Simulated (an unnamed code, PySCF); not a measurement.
1-fluoro-1-methoxycyclopropane (C4H7FO), SMILES COC1(F)CC1. Atoms are numbered in the order given.

```xyz
13

C      1.9030     0.6788     0.0213
O      1.0449    -0.4506     0.0681
C     -0.2720    -0.1648    -0.1247
F     -0.5344     0.2510    -1.4078
C     -1.1081     0.4502     0.9494
C     -1.2882    -1.0170     0.5307
H      1.6343     1.4191     0.7968
H      2.9229     0.3161     0.2056
H      1.8637     1.1689    -0.9654
H     -1.8829     1.1596     0.6479
H     -0.6352     0.6478     1.9151
H     -0.9282    -1.7921     1.2114
H     -2.1773    -1.2678    -0.0528
```

Coordinates come from a B3LYP-D3(BJ)/def2-SVP optimisation. Other conformers were not sampled.

Two levels are set side by side: PBE-D3(BJ)/def2-SVP (unnamed code) and B3LYP-D3(BJ)/def2-SVP (unnamed code). Each level has its own optimised geometry; the coordinates shown are those of the second. Frequencies come from the Hessian of PySCF at each geometry. Differences are taken from unrounded values.

| quantity | B3LYP-D3(BJ) |
|---|---|
| mean bond length (Å) | 1.257 |
| bond C1–O2 (Å) | 1.419 |
| bond O2–C3 (Å) | 1.361 |
| bond C3–F4 (Å) | 1.374 |
| bond C3–C5 (Å) | 1.494 |
| bond C3–C6 (Å) | 1.479 |
| bond C5–C6 (Å) | 1.536 |
| bond C1–H7 (Å) | 1.105 |
| bond C1–H8 (Å) | 1.098 |
| bond C1–H9 (Å) | 1.102 |
| bond C5–H10 (Å) | 1.093 |
| bond C5–H11 (Å) | 1.093 |
| bond C6–H12 (Å) | 1.093 |
| bond C6–H13 (Å) | 1.093 |
| highest harmonic wavenumber (cm⁻¹) | 3240 |
| mean harmonic wavenumber (cm⁻¹) | 1404 |
| zero-point energy (kcal/mol) | 66.25 |

What does PBE-D3(BJ) give, and how far is it from B3LYP-D3(BJ)? (Estimate from the structure and the level; the computed values follow.)


```json
[
 {"quantity": "mean bond length (Å)", "PBE-D3(BJ)": "1.264", "PBE-D3(BJ) minus B3LYP-D3(BJ)": "0.007"},
 {"quantity": "bond C1–O2 (Å)", "PBE-D3(BJ)": "1.425", "PBE-D3(BJ) minus B3LYP-D3(BJ)": "0.006"},
 {"quantity": "bond O2–C3 (Å)", "PBE-D3(BJ)": "1.368", "PBE-D3(BJ) minus B3LYP-D3(BJ)": "0.006"},
 {"quantity": "bond C3–F4 (Å)", "PBE-D3(BJ)": "1.383", "PBE-D3(BJ) minus B3LYP-D3(BJ)": "0.009"},
 {"quantity": "bond C3–C5 (Å)", "PBE-D3(BJ)": "1.501", "PBE-D3(BJ) minus B3LYP-D3(BJ)": "0.007"},
 {"quantity": "bond C3–C6 (Å)", "PBE-D3(BJ)": "1.486", "PBE-D3(BJ) minus B3LYP-D3(BJ)": "0.007"},
 {"quantity": "bond C5–C6 (Å)", "PBE-D3(BJ)": "1.539", "PBE-D3(BJ) minus B3LYP-D3(BJ)": "0.002"},
 {"quantity": "bond C1–H7 (Å)", "PBE-D3(BJ)": "1.114", "PBE-D3(BJ) minus B3LYP-D3(BJ)": "0.009"},
 {"quantity": "bond C1–H8 (Å)", "PBE-D3(BJ)": "1.106", "PBE-D3(BJ) minus B3LYP-D3(BJ)": "0.008"},
 {"quantity": "bond C1–H9 (Å)", "PBE-D3(BJ)": "1.111", "PBE-D3(BJ) minus B3LYP-D3(BJ)": "0.008"},
 {"quantity": "bond C5–H10 (Å)", "PBE-D3(BJ)": "1.101", "PBE-D3(BJ) minus B3LYP-D3(BJ)": "0.008"},
 {"quantity": "bond C5–H11 (Å)", "PBE-D3(BJ)": "1.101", "PBE-D3(BJ) minus B3LYP-D3(BJ)": "0.008"},
 {"quantity": "bond C6–H12 (Å)", "PBE-D3(BJ)": "1.100", "PBE-D3(BJ) minus B3LYP-D3(BJ)": "0.008"},
 {"quantity": "bond C6–H13 (Å)", "PBE-D3(BJ)": "1.100", "PBE-D3(BJ) minus B3LYP-D3(BJ)": "0.008"},
 {"quantity": "highest harmonic wavenumber (cm⁻¹)", "PBE-D3(BJ)": "3180", "PBE-D3(BJ) minus B3LYP-D3(BJ)": "-61"},
 {"quantity": "mean harmonic wavenumber (cm⁻¹)", "PBE-D3(BJ)": "1365", "PBE-D3(BJ) minus B3LYP-D3(BJ)": "-39"},
 {"quantity": "zero-point energy (kcal/mol)", "PBE-D3(BJ)": "64.41", "PBE-D3(BJ) minus B3LYP-D3(BJ)": "-1.84"}
]
```

Exact exchange shortens and stiffens bonds; PBE has none. Differences between two approximate levels are no errors against the true value.
